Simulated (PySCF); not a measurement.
Computed properties of CH10N2Si3, SMILES [SiH2]1[Si@@H](C)N[Si@H]1N

CH10N2Si3, SMILES C[Si@H]1N[Si@@H](N)[SiH2]1. The structure is a stationary point at PBE0-D3(BJ)/def2-SVP. The structure was generated by enumeration; whether it is a known compound was not checked. The values are those of a single conformer. All values are computed for the isolated molecule unless a solvent is named; none is compared with measurement here.

**Structure.** All 42 harmonic modes at PBE0-D3(BJ)/def2-SVP (PySCF) are real, so it is a minimum. With heavy atoms numbered as in [CH3:1][Si@H:2]1[NH:3][Si@@H:4]([NH2:5])[SiH2:6]1, the shortest bond between them is Si4–N5 at 1.727 Å and the longest Si4–Si6 at 2.369 Å.

**Vibrations.** The strongest infrared lines (harmonic, unscaled, degenerate partners summed) lie at 856 cm⁻¹ (263 km/mol, H 38 %, N 29 %, Si 29 %), 2197 cm⁻¹ (196 km/mol, H 97 %), 911 cm⁻¹ (195 km/mol, H 79 %). The softest mode is at 56 cm⁻¹ and the zero-point energy is 72.1 kcal/mol.

**Electronic structure.** r2SCAN/def2-TZVP (PySCF) places the frontier levels at -5.65 and -0.72 eV, a gap of 4.93 eV, and gives a dipole moment of 1.81 D. PBE/def2-TZVP (PySCF) at the same geometry gives -5.42 and -0.95 eV, so its gap is 0.46 eV narrower. An orbital gap is neither the optical nor the fundamental gap.

**Excitations.** TDA-ωB97X/def2-SVPD (PySCF) has S1 at 5.50 eV (225 nm, f = 0.003, weak); the most intense of the 6 singlets computed lies at 6.83 eV (f = 0.18). T1 (TDA) is at 4.95 eV, 0.55 eV under S1. TDA-PBE/def2-SVPD (PySCF) puts S1 at 4.69 eV. No vertical singlet excitation falls in the visible range (under 3.1 eV).

**NMR.** GIAO shifts at PBE0/pcSseg-1 (PySCF) (non-relativistic, atoms alike by connectivity averaged): ¹³C at 6.1 ppm against TMS; ¹H from 0.7 to 5.6 ppm against TMS; ²⁹Si from -85.3 to -15.3 ppm against TMS.
